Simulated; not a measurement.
Values are calculated unless marked as measured or tabulated.
Species: Pu LVI. Configuration: [Kr] 4d2 5p1 (not the ground configuration). Level of theory: scalar-relativistic Kohn-Sham, HCTH/407, spin-polarised, spherical densities, finite nucleus; open shells are filled with parallel spins first (spin-orbit coupling, left out, can overturn this in heavy ions); Fermi nuclear charge, rms radius 5.8948 fm (a radial shooting solver on a logarithmic mesh with Libxc functionals).

Normalised radial functions P(r) = r R(r), r in bohr:

r,3d down
0.0006898,0.0000
0.0008839,0.0001
0.001142,0.0002
0.001475,0.0003
0.00189,0.0006
0.002442,0.0012
0.003154,0.0024
0.004042,0.0047
0.005221,0.0091
0.006744,0.0177
0.008711,0.0341
0.01116,0.0636
0.01442,0.1190
0.01863,0.2173
0.02387,0.3781
0.03083,0.6427
0.03983,1.0354
0.05104,1.5394
0.06593,2.1286
0.08517,2.6392
0.1091,2.8526
0.141,2.6107
0.1821,1.9251
0.2334,1.1053
0.3015,0.4442
0.3894,0.1148
0.499,0.0180
0.6446,0.0013
0.8327,0.0000
1.067,0.0000
1.378,0.0000

3d down: eigenvalue -6764.4 eV, 0 radial nodes, <r> = 0.132 bohr, 90 % of the charge inside 0.203 bohr.

The run behind this took 0.27 s of wall time on one thread of Arm Neoverse N1. The host was shared with other jobs.
